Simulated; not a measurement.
Results of a calculation; reference values are marked as such.
Species: Cl. Configuration: [Ne] 3s2 3p5. Code: a radial shooting solver on a logarithmic mesh with Libxc functionals. Model: scalar-relativistic Kohn-Sham, AM05, spin-unpolarised, spherical densities, point nucleus.

Radial electron density D(r) = 4 pi r^2 rho(r):

r (bohr),D(r) (e/bohr)
0.004802,0.8231
0.005415,1.023
0.006154,1.286
0.006938,1.589
0.007823,1.957
0.008821,2.400
0.01002,2.970
0.0113,3.609
0.01274,4.361
0.01448,5.301
0.01633,6.319
0.01841,7.472
0.02076,8.759
0.0236,10.26
0.0266,11.77
0.03,13.32
0.03382,14.87
0.03844,16.43
0.04334,17.72
0.04887,18.74
0.0551,19.40
0.06262,19.62
0.0706,19.34
0.07961,18.61
0.09048,17.43
0.102,16.13
0.115,14.85
0.1297,13.84
0.1474,13.33
0.1662,13.52
0.1874,14.37
0.2113,15.72
0.2401,17.36
0.2707,18.67
0.3052,19.33
0.3469,18.98
0.3911,17.56
0.441,15.22
0.4972,12.31
0.5651,9.137
0.6372,6.589
0.7184,4.802
0.81,3.881
0.9206,3.712
1.038,4.005
1.17,4.387
1.32,4.586
1.5,4.437
1.691,3.959
1.907,3.257
2.167,2.422
2.443,1.690
2.755,1.090
3.106,0.6486
3.53,0.3402
3.98,0.1698
4.488,0.07702
5.06,0.03147
5.751,0.01064
6.484,0.003357

D(r) has 3 maxima, at r = 0.0621, 0.313, 1.34 bohr, and minima at 0.151, 0.892 bohr, inside which lie 2.17, 10.36 electrons.

Cost: the calculation behind this took 0.06 s on one thread (processor not recorded).
